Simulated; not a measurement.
## Molecular dynamics of C$_{5}$H$_{11}$B

Input:

```yaml
crystal:
  periodic: [false, false, false]
  atoms:
    - { symbol: B, position_ang: [-1.154035, -1.476298, -0.501296] }
    - { symbol: C, position_ang: [-0.686269, -0.680764, -1.75763] }
    - { symbol: C, position_ang: [-0.663653, 0.399163, -0.679608] }
    - { symbol: C, position_ang: [0.266853, 0.502036, 0.310954] }
    - { symbol: C, position_ang: [1.583469, -0.265897, 0.342571] }
    - { symbol: C, position_ang: [0.079113, 1.504054, 1.445889] }
    - { symbol: H, position_ang: [-2.276176, -1.455543, -0.171182] }
    - { symbol: H, position_ang: [-0.393768, -2.140669, 0.084494] }
    - { symbol: H, position_ang: [0.297381, -0.908219, -2.179395] }
    - { symbol: H, position_ang: [-1.418804, -0.441078, -2.533554] }
    - { symbol: H, position_ang: [-1.5471, 1.044651, -0.616995] }
    - { symbol: H, position_ang: [2.418596, 0.450621, 0.324277] }
    - { symbol: H, position_ang: [1.667418, -0.848409, 1.27109] }
    - { symbol: H, position_ang: [1.679338, -0.94581, -0.509878] }
    - { symbol: H, position_ang: [-0.880755, 2.027307, 1.35888] }
    - { symbol: H, position_ang: [0.117142, 0.988504, 2.417485] }
    - { symbol: H, position_ang: [0.892249, 2.245952, 1.434097] }
basis:
  gaussian: { orbitals: STO-3G }
hamiltonian:
  xc: pbe0
  dispersion: d4
md:
  timestep: 1.0
  n_steps: 600
  ensemble: nvt_langevin
  temperature: 1000.0
  initial_velocities: maxwell_boltzmann
  seed: 395949
  friction: 0.005
scf:
  lower_state_search: "off"
```

Launched with:

```bash
$ dft run input.yaml --threads 1 --pin off --max-ram 2048MiB --backend cpu --events-out ev --progress --plain --runs-dir out
```

It starts from a relaxed structure.

Output, in part (step lines, the closing report, with atoms numbered from 0):

```
md step     0: t =     0.00 fs  T =   941.2 K  F+E_penalty+E_count = -5960.91291434 eV  E_kin = 2.068160 eV  (13 SCF iters)
[... lines left out ...]
Total energy: -5959.08742144 eV, -218.9924235233 hartree
Atom 0 at    -0.790004     1.824624    -2.555008 Å, force    -1.738230     1.061313    -0.694447 eV/Å
Atom 1 at    -1.673205     2.138947    -1.294783 Å, force     3.967946     0.927216     2.494619 eV/Å
Atom 2 at    -2.326695     1.012326    -0.546850 Å, force    -2.219638    -1.660251    -0.614898 eV/Å
Atom 3 at    -1.652079    -0.076430    -0.123018 Å, force    -0.567119     0.798598     1.410397 eV/Å
Atom 4 at    -0.102072    -0.127192     0.170564 Å, force    -3.903044    -1.990835     2.049359 eV/Å
Atom 5 at    -2.478186    -1.148920     0.602760 Å, force     2.300778     1.426712     2.634725 eV/Å
Atom 6 at    -0.957847     0.894690    -3.219779 Å, force     0.425826    -0.929826     0.069337 eV/Å
Atom 7 at    -0.268397     2.738811    -3.070805 Å, force     0.605270    -0.030698     0.300787 eV/Å
Atom 8 at    -0.872650     2.622988    -0.538410 Å, force    -1.804374    -0.934339    -1.657074 eV/Å
Atom 9 at    -2.269110     3.001589    -1.544094 Å, force    -1.059217     0.595295    -0.177825 eV/Å
Atom 10 at    -3.480812     0.894559    -0.467058 Å, force     2.247345     0.802487    -0.542484 eV/Å
Atom 11 at     0.208236     0.899566     0.449012 Å, force     0.607054    -0.887207     0.081508 eV/Å
Atom 12 at    -0.054249    -1.002018     0.949584 Å, force     0.746392     2.660314    -1.085500 eV/Å
Atom 13 at     0.298877    -0.543814    -0.703318 Å, force     1.923442    -0.225368    -1.993733 eV/Å
Atom 14 at    -2.227784    -2.151155     0.344045 Å, force    -0.297794    -1.387245    -1.012097 eV/Å
Atom 15 at    -2.110228    -1.086012     1.649508 Å, force     0.130585    -0.182418    -0.129163 eV/Å
Atom 16 at    -3.510897    -0.931067     0.778683 Å, force    -1.365221    -0.043750    -1.133509 eV/Å
Dipole moment:     0.064926     0.014484     0.166753 e Å
```

The steps, from the saved trajectory:

| time (fs) | T (K) | potential energy less start (eV) |
| --- | --- | --- |
| 0 | 941 | 0.000 |
| 20 | 592 | 0.885 |
| 40 | 468 | 1.085 |
| 60 | 580 | 0.840 |
| 80 | 648 | 0.979 |
| 100 | 743 | 1.138 |
| 120 | 742 | 1.456 |
| 140 | 856 | 1.489 |
| 160 | 797 | 1.513 |
| 180 | 769 | 1.595 |
| 200 | 904 | 1.225 |
| 220 | 536 | 1.696 |
| 240 | 631 | 1.264 |
| 260 | 646 | 1.539 |
| 280 | 654 | 1.427 |
| 300 | 651 | 1.261 |
| 320 | 657 | 1.246 |
| 340 | 478 | 1.719 |
| 360 | 487 | 1.897 |
| 380 | 609 | 1.900 |
| 400 | 672 | 1.730 |
| 420 | 698 | 1.537 |
| 440 | 685 | 1.843 |
| 460 | 700 | 1.922 |
| 480 | 878 | 1.704 |
| 500 | 861 | 1.735 |
| 520 | 978 | 1.716 |
| 540 | 1024 | 2.039 |
| 560 | 723 | 2.692 |
| 580 | 1209 | 1.583 |
| 600 | 1058 | 1.826 |

All steps were run. The mean temperature of the second half is 21 % below the set value. A run of 0.6 ps of so small a system gives no equilibrium averages. The orbitals stay closed-shell, which can raise the energy where a bond breaks towards radicals; this wasn't checked here. Limits of this set-up: minimal basis.

Parted: B1–C3 1.95 → 2.66 Å. Pairs count as bonded within 1.25 times the sum of covalent radii (0.12 Å more for H–H).

Last frame:

```xyz
17
Properties=species:S:1:pos:R:3
B -0.790 1.825 -2.555
C -1.673 2.139 -1.295
C -2.327 1.012 -0.547
C -1.652 -0.076 -0.123
C -0.102 -0.127 0.171
C -2.478 -1.149 0.603
H -0.958 0.895 -3.220
H -0.268 2.739 -3.071
H -0.873 2.623 -0.538
H -2.269 3.002 -1.544
H -3.481 0.895 -0.467
H 0.208 0.900 0.449
H -0.054 -1.002 0.950
H 0.299 -0.544 -0.703
H -2.228 -2.151 0.344
H -2.110 -1.086 1.649
H -3.511 -0.931 0.779
```

Run time: 15 min on 1 thread of Intel(R) Xeon(R) 6975P-C (Granite Rapids) (shared host), peak memory 0.12 GiB.
